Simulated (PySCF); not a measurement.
Several molecules and their computed UV-vis stick spectra, shuffled. Theory: PySCF, TDDFT PBE0/def2-SVPD, vertical, gas phase, core orbitals frozen in the response. Geometries: PBE0-D3(BJ)/def2-SVP; one conformer of each isolated species. Triplets are in the Tamm–Dancoff approximation.

A. `O=CNC1=C[SiH2]C=C1`
B. `C#Cc1nccn1[SiH2]OC`
C. `C#C[SiH2]N1C=NC=C1OC`
D. `N#CC1(C#N)COCC[SiH2]1`
E. `[SiH3]S[C@@H]1BCCCC1`

Lowest singlet levels (six at most, fewer where fewer were computed) with oscillator strengths:

1. 6.55 eV (f 0.005); 6.94 eV (f 0.030); 7.18 eV (f 0.016); 7.20 eV (f 0.016); 7.34 eV (f 0.004); 7.45 eV (f 0.010); T1 5.96 eV
2. 4.32 eV (f 0.003); 5.40 eV (f 0.003); 5.42 eV (f 0.005); 5.78 eV (f 0.005); 6.00 eV (f 0.007); 6.40 eV (f 0.007); T1 4.05 eV
3. 4.09 eV (f 0.028); 4.75 eV (f 0.001); 5.55 eV (f 0.004); 5.71 eV (f 0.000); 5.87 eV (f 0.001); 5.93 eV (f 0.511); T1 2.58 eV
4. 5.10 eV (f 0.300); 5.20 eV (f 0.000); 5.62 eV (f 0.002); 5.71 eV (f 0.000); 5.97 eV (f 0.000); 5.99 eV (f 0.009); T1 3.47 eV
5. 4.50 eV (f 0.000); 4.83 eV (f 0.006); 5.58 eV (f 0.004); 5.82 eV (f 0.004); 5.93 eV (f 0.146); 5.94 eV (f 0.000); T1 4.17 eV

Question: Which spectrum belongs to which structure?

Answer: 1 = D, 2 = E, 3 = A, 4 = B, 5 = C.
- A: S1 at 4.09 eV, HOMO→LUMO (98%); Löwdin shares by element: HOMO carbon 64% or more, nitrogen 11% (atoms not listed hold the other 25%); LUMO carbon 64% or more (atoms not listed hold the other 36%); HOMO -6.62 and LUMO -1.72 eV; point group Cs, 1 of its 6 listed states under f = 0.0005.
- B: S1 at 5.10 eV, HOMO→LUMO (93%); Löwdin shares by element: HOMO carbon 71% or more (atoms not listed hold the other 29%); LUMO carbon 48% or more, nitrogen 15% or more (atoms not listed hold the other 37%); HOMO -6.49 and LUMO -0.78 eV.
- C: S1 at 4.50 eV, HOMO→LUMO (100%); Löwdin shares by element: HOMO carbon 62% or more, oxygen 16% (atoms not listed hold the other 22%); LUMO carbon 57% or more, silicon 21%, hydrogen 6% or more (atoms not listed hold the other 16%); HOMO -6.07 and LUMO -0.69 eV; point group Cs, 2 of its 6 listed states under f = 0.0005.
- D: S1 at 6.55 eV, HOMO→LUMO (63%), HOMO→LUMO+1 (13%), HOMO-1→LUMO (9%); Löwdin shares by element: HOMO oxygen 38%, carbon 18% or more, nitrogen 7% or more (atoms not listed hold the other 37%); LUMO nitrogen 27%, silicon 18%, carbon 13% or more (atoms not listed hold the other 42%); HOMO -8.47 and LUMO -0.51 eV.
- E: S1 at 4.32 eV, HOMO→LUMO (98%); Löwdin shares by element: HOMO sulfur 66%, carbon 9% or more, silicon 9%, boron 4%; LUMO boron 37%, carbon 22% or more, silicon 8% (atoms not listed hold the other 33%); HOMO -6.76 and LUMO -1.18 eV.

Timing: 5 timed runs behind this (TDDFT PBE0/def2-SVPD; inputs of 15 to 21 atoms) took 3.6 to 15 min of wall time each (median 4.4 min), on one thread of Arm Neoverse N1 or Intel Xeon at 2.7 GHz (where recorded). Some hosts were shared with other jobs, which can slow a run.
